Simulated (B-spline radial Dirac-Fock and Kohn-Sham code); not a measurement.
**Elastic scattering of 653 eV electrons by neutral dubnium**

Level of theory: relativistic (Dirac) partial waves in the static field of the Dirac-Fock atom with Furness-McCarthy exchange, without polarisation or absorption potentials; a radial B-spline solver.

Input of the calculation (task.json; shells as n, l, electrons):

```json
{"items": [{
  "Z": 105,
  "q": 0,
  "cfg": [[1, 0, 2], [2, 0, 2], [2, 1, 6], [3, 0, 2], [3, 1, 6], [3, 2, 10], [4, 0, 2], [4, 1, 6], [4, 2, 10], [4, 3, 14], [5, 0, 2], [5, 1, 6], [5, 2, 10], [5, 3, 14], [6, 0, 2], [6, 1, 6], [6, 2, 3], [7, 0, 2]],
  "A": 268,
  "rrms": 5.9599,
  "do": "elastic",
  "energies": [[653.0, 0]],
  "theta": [0, 0.5, 1, 2, 4, 8, 12, 16, 24, 32, 45, 60, 75, 90, 105, 120, 135, 150, 165, 180]
}]}
```

Command: `python xray2_run.py task.json out`

```
θ (°)  dσ/dΩ (a₀²/sr)  Sherman function
    0             179             0.000
  0.5             177             0.000
    1             174             0.000
    2             159             0.000
    4             116            -0.001
    8            41.6            -0.002
   12            13.9             0.002
   16            6.27             0.017
   24            2.80             0.043
   32            1.22             0.017
   45           0.195            -0.257
   60           0.759             0.120
   75           0.109             0.509
   90           0.295            -0.305
  105           0.427            -0.177
  120         0.00533            -0.894
  135           0.256             0.038
  150          0.0401            -0.020
  165           0.453            -0.020
  180            1.26             0.000
```

Q: What integrated cross sections go with this distribution?

A: The total elastic cross section is 13.8 a₀², the first transport cross section 3.43 a₀² and the second, weighted with (3/2) sin²θ, 4.42 a₀². The mean deflection is ⟨1 − cos θ⟩ = 0.249, and 12 % of the collisions scatter beyond 90°.

On this grid of angles the cross section has minima near 45°, 75°, 120°, 150°, from interference among the few low partial waves with large phase shifts.

Phase shifts modulo π (rad) for κ = −1 to −5: 0.910, 1.535, -0.807, -0.173, 0.443.
